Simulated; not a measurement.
Reaction (formal exchange of groups at the Al–C bond): `[CH3][Al]([Cl])[O][SiH3]` + `[GaH3]` → `[SiH3][O][Al]([Cl])[GaH2]` + CH₄

Isolated molecules relaxed with PBE0-D4/def2-TZVP; ΔE leaves out vibrations. CCSD(T)/CBS is the MP2 limit (def2-TZVPP, def2-QZVPP) plus CCSD(T) − MP2 in def2-TZVPP, frozen cores. This one scheme is used for every species. Functionals use def2-TZVPP. For Ga outer-core shells are correlated without core-valence functions, which leaves a few kJ/mol of doubt a bond. Scalar relativity is left out up to krypton. One conformer a species, not always the lowest.

`[CH3][Al]([Cl])[O][SiH3]`:

```xyz
11

C    -0.450   -2.323   -0.343
Al   -0.521   -0.426   -0.687
Cl   -1.611    0.328   -2.314
O     0.270    0.692    0.281
Si    0.787    2.131    0.842
H     0.169   -2.554    0.526
H    -1.454   -2.720   -0.166
H    -0.048   -2.859   -1.207
H     0.836    2.093    2.327
H    -0.128    3.224    0.419
H     2.150    2.415    0.322
```

`[GaH3]`:

```xyz
4

Ga    0.000    0.000    0.000
H    -0.044   -1.405    0.696
H     1.117    1.032    0.385
H    -1.073    0.373   -1.081
```

`[SiH3][O][Al]([Cl])[GaH2]`:

```xyz
10

Si   -0.676   -0.051    2.264
O    -0.183    0.040    0.713
Al    0.531    0.616   -0.696
Cl    1.503    2.483   -0.588
Ga    0.455   -0.665   -2.839
H    -1.643    1.038    2.562
H     0.486    0.068    3.185
H    -1.338   -1.362    2.491
H     1.583   -1.694   -3.221
H    -0.718   -0.473   -3.870
```

CH₄:

```xyz
5

C     0.000    0.000    0.000
H    -0.965   -0.484   -0.150
H     0.042    0.423    1.003
H     0.126    0.795   -0.735
H     0.797   -0.734   -0.119
```

| level | ΔE (kJ/mol) |
| --- | --- |
| B97M-V | -24.7 |
| ωB97M-V | -25.7 |
| BLYP | -37.7 |
| CAM-B3LYP | -28.3 |
| CCSD/def2-SVP | -30.5 |
| HF/def2-TZVPP | -29.4 |
| HF/def2-QZVPP | -28.4 |
| SCS-MP2/def2-QZVPP | -28.9 |

(1) What does CCSD(T)/CBS give? (Estimate.)

Largest T1 diagnostic among the species: 0.013.

Answers

(1) The program gave: -34.1 kJ/mol. The listed levels differ from it by 9.4, 8.4, -3.6, 5.8, 3.6, 4.7, 5.7, 5.2 kJ/mol.

From BLYP to BHLYP (50 % exact exchange), in def2-TZVPP and without D4, ΔE moves by +6.2 kJ/mol. Leaving LDA and LC-ωPBE aside and taking each functional with its dispersion term where it has one, the values, not all of them listed here, spread over 16.2 kJ/mol, from PBE-D4 to B97M-V. LDA lies +6.9 kJ/mol from PBE without D4.

CCSD(T)/CBS has its own doubt, a few kJ/mol and more with outer-core shells, so smaller differences from it don't rank the levels.

Wall-clock times of runs on species here (4 to 11 atoms): PBE-D4/def2-TZVPP single point (4 runs), 0.3 to 3.4 s each on 2 to 4 threads; CCSD(T)/def2-SVP single point (4 runs), 0.2 to 4.7 s each on 2 to 4 threads; B97M-V/def2-TZVPP single point (4 runs), 1 to 9 s each on 2 to 4 threads; CCSD(T)/def2-QZVPP single point (2 runs), 4.8 to 29 s each on 2 threads; CCSD(T)/def2-TZVPP single point (4 runs), 0.55 s to 1.8 min each on 2 to 4 threads; PBE0-D4/def2-TZVP vibrational analysis (4 runs), 1.7 s to 3.7 min each on 2 to 4 threads. The processor was Intel Xeon 6975P-C (where recorded). Some hosts were shared with other jobs. The program was a development build.
